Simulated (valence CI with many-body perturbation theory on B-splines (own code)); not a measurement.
**Rn³⁶⁺: E2, M1 decay**

Method: valence CI with perturbative core correlation (CI+MBPT): four valence electrons over a frozen Dirac-Fock core [Kr] 4d10, radial functions for each j: 8 s, 8 p, 9 d, 9 f, 6 g, 3 h, 2 i, with the one-electron correlation potential Σ1, the two-electron term Σ2, the three-electron term Σ3, Breit, model QED; selected CI, second order for the rest, scaled by the run's own slope (own B-spline code, finite nucleus).

No measured spectrum was set against this ion. As an estimate, large intervals hold to a few tenths of a per cent, small ones and those within an open d or f shell to about a per cent. Core correlation moves these levels by up to 6600 cm⁻¹, and in measured spectra 5 to 20 % of such shifts remained as error; rates that hang on mixing are uncertain with them. Only levels of the ground parity were solved; by the run's estimate the other parity begins above the list, which can be wrong where configurations are misplaced.

Lines 51 to 100 of 120 in falling wavelength, among levels below 266640 cm⁻¹, chosen from the decays that carry over 1 % of a level's rate. Wavelengths and rates use the calculated energies. Electric multipoles are in the length gauge, E1 and E2 with the static RPA response of the core. S is in atomic units (e²a₀⁴ for E2 and M2, e²a₀⁶ for E3), for M1 in squared Bohr magnetons. Weak lines are less certain than strong ones. Lines between different terms over intervals too small for the method are left out, as are lines whose strength nearly cancels. Where a level lies close to another of its J and parity, the split of strength between their lines is uncertain.

Levels are named by their leading jj configuration (3d3/2^4 stands for four electrons in 3d with j = 3/2), which in mixed levels can hold well under half, so a name can repeat and another be missing. Letters in brackets count levels of one name in rising energy.

| λ vac (nm) | Upper | Lower | Type | A (s⁻¹) | S (a.u.) |
| --- | --- | --- | --- | --- | --- |
| 154.7 | (4f5/2^2 4f7/2^2) J=4 [a] | (4f5/2^3 4f7/2) J=3 [a] | M1 | 2.11e+03 | 2.61e+00 |
| 154.2 | (4f5/2^2 4f7/2^2) J=4 [b] | (4f5/2^3 4f7/2) J=5 [b] | M1 | 9.76e+02 | 1.19e+00 |
| 153.2 | (4f5/2^2 4f7/2^2) J=5 [c] | (4f5/2^3 4f7/2) J=5 [b] | M1 | 1.98e+03 | 2.90e+00 |
| 152.8 | (4f5/2^3 4f7/2) J=2 [b] | (4f5/2^4) J=2 | M1 | 1.22e+03 | 8.08e-01 |
| 152.0 | (4f5/2^2 4f7/2^2) J=2 [a] | (4f5/2^3 4f7/2) J=2 [a] | M1 | 7.10e+02 | 4.62e-01 |
| 149.6 | (4f5/2^2 4f7/2^2) J=1 | (4f5/2^3 4f7/2) J=2 [b] | M1 | 4.18e+03 | 1.56e+00 |
| 147.1 | (4f5/2^2 4f7/2^2) J=3 [a] | (4f5/2^3 4f7/2) J=2 [a] | M1 | 7.27e+03 | 6.00e+00 |
| 145.7 | (4f5/2^2 4f7/2^2) J=2 [a] | (4f5/2^3 4f7/2) J=3 [a] | M1 | 2.86e+03 | 1.64e+00 |
| 144.7 | (4f5/2^3 4f7/2) J=4 [c] | (4f5/2^3 4f7/2) J=3 [a] | M1 | 1.54e+02 | 1.56e-01 |
| 141.7 | (4f5/2^2 4f7/2^2) J=3 [b] | (4f5/2^3 4f7/2) J=2 [b] | M1 | 9.08e+02 | 6.70e-01 |
| 141.7 | (4f5/2^3 4f7/2) J=5 [b] | (4f5/2^3 4f7/2) J=5 [a] | M1 | 6.22e+02 | 7.21e-01 |
| 141.3 | (4f5/2^2 4f7/2^2) J=3 [a] | (4f5/2^3 4f7/2) J=3 [a] | M1 | 3.43e+03 | 2.51e+00 |
| 141.2 | (4f5/2^2 4f7/2^2) J=6 [b] | (4f5/2^3 4f7/2) J=5 [b] | M1 | 2.31e+03 | 3.13e+00 |
| 138.2 | (4f5/2^2 4f7/2^2) J=2 [b] | (4f5/2^3 4f7/2) J=2 [a] | M1 | 8.77e+02 | 4.30e-01 |
| 133.1 | (4f5/2^2 4f7/2^2) J=2 [b] | (4f5/2^3 4f7/2) J=3 [a] | M1 | 2.60e+02 | 1.13e-01 |
| 133.1 | (4f5/2^2 4f7/2^2) J=3 [b] | (4f5/2^3 4f7/2) J=3 [b] | M1 | 1.09e+03 | 6.65e-01 |
| 131.4 | (4f5/2^4) J=0 | (4f5/2^4) J=2 | E2 | 3.33e+00 | 1.16e-02 |
| 129.5 | (4f5/2^3 4f7/2) J=1 [b] | (4f5/2^3 4f7/2) J=1 [a] | M1 | 1.01e+02 | 2.45e-02 |
| 125.9 | (4f5/2^2 4f7/2^2) J=3 [b] | (4f5/2^3 4f7/2) J=2 [a] | M1 | 2.83e+02 | 1.46e-01 |
| 125.7 | (4f5/2^2 4f7/2^2) J=2 [a] | (4f5/2^3 4f7/2) J=1 [a] | M1 | 5.29e+03 | 1.94e+00 |
| 124.9 | (4f5/2^2 4f7/2^2) J=4 [a] | (4f5/2^3 4f7/2) J=4 [a] | M1 | 5.45e+03 | 3.55e+00 |
| 124.9 | (4f5/2^2 4f7/2^2) J=6 [a] | (4f5/2^3 4f7/2) J=5 [a] | M1 | 1.26e+04 | 1.19e+01 |
| 123.9 | (4f5/2^3 4f7/2) J=4 [a] | (4f5/2^4) J=4 | M1 | 6.63e+03 | 4.21e+00 |
| 121.6 | (4f5/2^2 4f7/2^2) J=2 [c] | (4f5/2^3 4f7/2) J=2 [b] | M1 | 3.11e+02 | 1.04e-01 |
| 121.6 | (4f5/2^2 4f7/2^2) J=3 [b] | (4f5/2^3 4f7/2) J=3 [a] | M1 | 3.51e+02 | 1.64e-01 |
| 121.1 | (4f5/2^2 4f7/2^2) J=9 | (4f5/2^3 4f7/2) J=8 | M1 | 5.46e+03 | 6.83e+00 |
| 119.2 | (4f5/2^2 4f7/2^2) J=4 [b] | (4f5/2^3 4f7/2) J=3 [b] | M1 | 7.19e+02 | 4.06e-01 |
| 119.0 | (4f5/2^3 4f7/2) J=6 [b] | (4f5/2^3 4f7/2) J=7 | M1 | 4.98e+02 | 4.05e-01 |
| 118.3 | (4f5/2^3 4f7/2) J=4 [c] | (4f5/2^3 4f7/2) J=4 [a] | M1 | 3.77e+03 | 2.08e+00 |
| 116.1 | (4f5/2^2 4f7/2^2) J=2 [b] | (4f5/2^3 4f7/2) J=1 [a] | M1 | 3.15e+03 | 9.14e-01 |
| 116.0 | (4f5/2^2 4f7/2^2) J=3 [a] | (4f5/2^3 4f7/2) J=4 [a] | M1 | 2.20e+02 | 8.92e-02 |
| 115.7 | (4f5/2^2 4f7/2^2) J=2 [d] | (4f5/2^3 4f7/2) J=2 [b] | M1 | 2.17e+03 | 6.24e-01 |
| 115.2 | (4f5/2^2 4f7/2^2) J=2 [c] | (4f5/2^3 4f7/2) J=3 [b] | M1 | 4.29e+03 | 1.22e+00 |
| 115.1 | (4f5/2^3 4f7/2) J=4 [b] | (4f5/2^3 4f7/2) J=5 [a] | M1 | 3.13e+02 | 1.59e-01 |
| 114.3 | (4f5/2^2 4f7/2^2) J=5 [a] | (4f5/2^3 4f7/2) J=4 [a] | M1 | 4.71e+03 | 2.87e+00 |
| 113.2 | (4f5/2^2 4f7/2^2) J=5 [a] | (4f5/2^3 4f7/2) J=6 [a] | M1 | 1.00e+03 | 5.91e-01 |
| 111.8 | (4f5/2^2 4f7/2^2) J=1 | (4f5/2^3 4f7/2) J=1 [a] | M1 | 4.52e+03 | 7.02e-01 |
| 110.6 | (4f5/2^2 4f7/2^2) J=5 [b] | (4f5/2^3 4f7/2) J=4 [a] | M1 | 2.17e+03 | 1.20e+00 |
| 110.3 | (4f5/2^2 4f7/2^2) J=8 [b] | (4f5/2^3 4f7/2) J=7 | M1 | 2.76e+03 | 2.33e+00 |
| 109.9 | (4f5/2^2 4f7/2^2) J=4 [b] | (4f5/2^3 4f7/2) J=3 [a] | M1 | 3.18e+03 | 1.41e+00 |
| 109.8 | (4f5/2^2 4f7/2^2) J=2 [c] | (4f5/2^3 4f7/2) J=2 [a] | M1 | 4.55e+03 | 1.11e+00 |
| 106.5 | (4f5/2^2 4f7/2^2) J=2 [c] | (4f5/2^3 4f7/2) J=3 [a] | M1 | 1.27e+03 | 2.85e-01 |
| 104.2 | (4f5/2^3 4f7/2) J=6 [b] | (4f5/2^3 4f7/2) J=6 [a] | M1 | 4.95e+02 | 2.70e-01 |
| 104.1 | (4f5/2^3 4f7/2) J=3 [a] | (4f5/2^4) J=4 | M1 | 1.60e+03 | 4.67e-01 |
| 102.4 | (4f5/2^2 4f7/2^2) J=3 [b] | (4f5/2^3 4f7/2) J=4 [a] | M1 | 3.34e+02 | 9.30e-02 |
| 101.9 | (4f5/2^2 4f7/2^2) J=2 [d] | (4f5/2^3 4f7/2) J=3 [a] | M1 | 1.54e+03 | 3.02e-01 |
| 97.88 | (4f5/2^2 4f7/2^2) J=0 [a] | (4f5/2^3 4f7/2) J=1 [a] | M1 | 2.64e+03 | 9.19e-02 |
| 96.90 | (4f5/2^3 4f7/2) J=3 [b] | (4f5/2^4) J=4 | M1 | 8.32e+02 | 1.97e-01 |
| 95.36 | (4f5/2^2 4f7/2^2) J=2 [c] | (4f5/2^3 4f7/2) J=1 [a] | M1 | 1.54e+03 | 2.48e-01 |
| 93.95 | (4f5/2^2 4f7/2^2) J=4 [b] | (4f5/2^3 4f7/2) J=4 [a] | M1 | 1.60e+03 | 4.43e-01 |

Timing: the run behind this took 4.4 min (wall time) on one thread of Intel Xeon at 2.3 GHz. The host was shared with other jobs, which can slow a run.
